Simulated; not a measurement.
Ga+, 30 electrons, occupied as [Ar] 3d10 4s1.75 4d0.25 (fractional occupations, a model configuration). Calculated with a radial shooting solver on a logarithmic mesh with Libxc functionals: Dirac Kohn-Sham, LDA (Slater exchange, Perdew-Wang correlation), spin-unpolarised, spherical densities, point nucleus; open shells fill j = l - 1/2 first.

Radial electron density D(r) = 4 pi r^2 rho(r):

r (bohr)  D(r) (e/bohr)
0.008419          11.71
0.01132           17.43
0.01522           24.42
0.02063           31.75
0.02773           36.90
0.03728           37.85
0.05053           34.33
0.06793           30.72
0.09134           32.92
0.1238            40.79
0.1664            43.32
0.2255            33.24
0.3032            22.25
0.4077            22.95
0.5525            26.58
0.7429            20.60
0.9988            10.52
1.354             4.227
1.82              1.938
2.447            0.9129
3.316            0.3054
4.458           0.08707
6.042           0.04224
8.124           0.02081
10.92          0.004964
14.8          0.0003784

D(r) has 3 maxima, at r = 0.0341, 0.154, 0.544 bohr, and minima at 0.0724, 0.342 bohr, inside which lie 2.10, 10.94 electrons.

The run behind this took 0.11 s of wall time on one thread (processor not recorded).
